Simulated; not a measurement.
Species: Co3+. Configuration: [Ar] 3d6.

All-electron calculation, non-relativistic Kohn-Sham, PW91, spin-unpolarised, spherical densities, point nucleus. Program: a radial shooting solver on a logarithmic mesh with Libxc functionals.

Energy parts (eV):
total: -37564.883
kinetic: 37537.083
electron-nucleus: -88589.756
Hartree: 15070.358
exchange-correlation: -1582.568

Orbitals (lengths in bohr, moments of r in powers of bohr; <r^-3> diverges for s and p1/2):
orbital,occ.,eigenvalue (eV),<r^-3>
1s,2,-7556.820,-
2s,2,-922.4820,-
2p,6,-806.2618,528.1
3s,2,-138.1917,-
3p,6,-103.2515,67.69
3d,6,-45.5594,6.762

The highest occupied level is 3d at -45.559 eV. Summed over all electrons, <r^2> = 13.19 bohr^2, which gives a Langevin (diamagnetic) susceptibility term of -10.4 x 10^-6 cm^3/mol.

Cost: the calculation behind this took 0.1 s (wall time) on one thread (processor not recorded).
